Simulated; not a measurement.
Values are calculated unless marked as measured or tabulated.
The germanium ion Ge4+, configuration [Ne] 3s1 3p6 3d10 4s1 (not the ground configuration). Code: a radial shooting solver on a logarithmic mesh with Libxc functionals. Model: Dirac Kohn-Sham, PBE, spin-unpolarised, spherical densities, finite nucleus; Fermi nuclear charge, rms radius 4.0742 fm.

Normalised radial functions P(r) = r R(r) (large component), r in bohr:

r,2p3/2,3p3/2,3d3/2
0.001787,0.0030,0.0012,0.0000
0.002645,0.0065,0.0026,0.0000
0.003883,0.0138,0.0054,0.0000
0.005747,0.0291,0.0115,0.0001
0.008437,0.0598,0.0236,0.0003
0.01249,0.1221,0.0481,0.0009
0.01848,0.2422,0.0953,0.0026
0.02713,0.4540,0.1779,0.0073
0.04015,0.8100,0.3146,0.0205
0.05895,1.3084,0.4978,0.0533
0.08724,1.8792,0.6783,0.1314
0.1281,2.2459,0.6996,0.2878
0.1895,2.0890,0.3522,0.5576
0.2805,1.3554,-0.4064,0.9008
0.4118,0.5462,-1.1543,1.1585
0.6095,0.1083,-1.3195,1.1461
0.8948,0.0087,-0.8521,0.8434
1.324,0.0002,-0.2994,0.4324
1.944,0.0000,-0.0508,0.1400
2.877,0.0000,-0.0028,0.0214
4.258,0.0000,0.0000,0.0011

2p3/2: eigenvalue -1252.0 eV, 0 radial nodes, <r> = 0.185 bohr, 90 % of the charge inside 0.301 bohr. 3p3/2: eigenvalue -174.86 eV, 1 radial node at r = 0.232 bohr, <r> = 0.641 bohr, 90 % of the charge inside 0.981 bohr. 3d3/2: eigenvalue -89.307 eV, 0 radial nodes, <r> = 0.686 bohr, 90 % of the charge inside 1.14 bohr.

The run behind this needed 0.11 s of wall time on one thread (processor not recorded).
